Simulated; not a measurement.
Values are calculated unless marked as measured or tabulated.
Valence configurations of Hs I (all share [Rn]). Code: a radial shooting solver on a logarithmic mesh with Libxc functionals. Model: Dirac Kohn-Sham, LDA (Slater exchange, Perdew-Wang correlation), spin-unpolarised, spherical densities, finite nucleus; open shells are shared between the two j in proportion to 2j + 1; Fermi nuclear charge, rms radius 5.97 fm (estimated from 0.836 A^(1/3) + 0.57 fm). Energies are relative to 5f14 6d6 7s2; eigenvalues in eV.

5f14 6d6 7s2: E (eV) 0.000; e(5f5/2) -44.941; e(5f7/2) -40.441; e(6d3/2) -6.648; e(6d5/2) -4.708
5f14 6d7 7s1: E (eV) 2.624; e(5f5/2) -43.614; e(5f7/2) -39.115; e(6d3/2) -5.859; e(6d5/2) -4.016
5f12 6d9 7s1: E (eV) 84.947; e(5f5/2) -55.013; e(5f7/2) -50.246; e(6d3/2) -7.589; e(6d5/2) -5.297
5f14 6d6 7s1 7p1: E (eV) 6.653; e(5f5/2) -46.971; e(5f7/2) -42.470; e(6d3/2) -8.472; e(6d5/2) -6.459; e(7p1/2) -3.811
5f13 6d6 7s2 7p1: E (eV) 44.961; e(5f5/2) -54.516; e(5f7/2) -49.876; e(6d3/2) -10.568; e(6d5/2) -8.224; e(7p1/2) -4.165
5f12 6d8 7s2: E (eV) 83.570; e(5f5/2) -56.620; e(5f7/2) -51.850; e(6d3/2) -8.610; e(6d5/2) -6.213
5f14 6d6 7p2: E (eV) 13.789; e(5f5/2) -48.781; e(5f7/2) -44.279; e(6d3/2) -10.054; e(6d5/2) -7.973; e(7p1/2) -4.763
5f14 6d5 7s2 7p1: E (eV) 4.707; e(5f5/2) -48.527; e(5f7/2) -44.022; e(6d3/2) -9.406; e(6d5/2) -7.293; e(7p1/2) -4.065
5f13 6d7 7s2: E (eV) 39.325; e(5f5/2) -50.753; e(5f7/2) -46.117; e(6d3/2) -7.631; e(6d5/2) -5.461
5f14 6d5.5 7s2 7p0.5: E (eV) 2.164; e(5f5/2) -46.737; e(5f7/2) -42.234; e(6d3/2) -8.046; e(6d5/2) -6.019; e(7p1/2) -3.382

NIST lists [Rn] 5f14 6d6 7s2 as the ground configuration; this level of theory agrees among the configurations tried. The energies are those of spherical spin-averaged densities, not of single terms.

Cost: 10 timed runs behind this took 0.27 to 0.31 s of wall time each (median 0.29 s), on one thread of Arm Neoverse N1. The hosts were shared with other jobs.
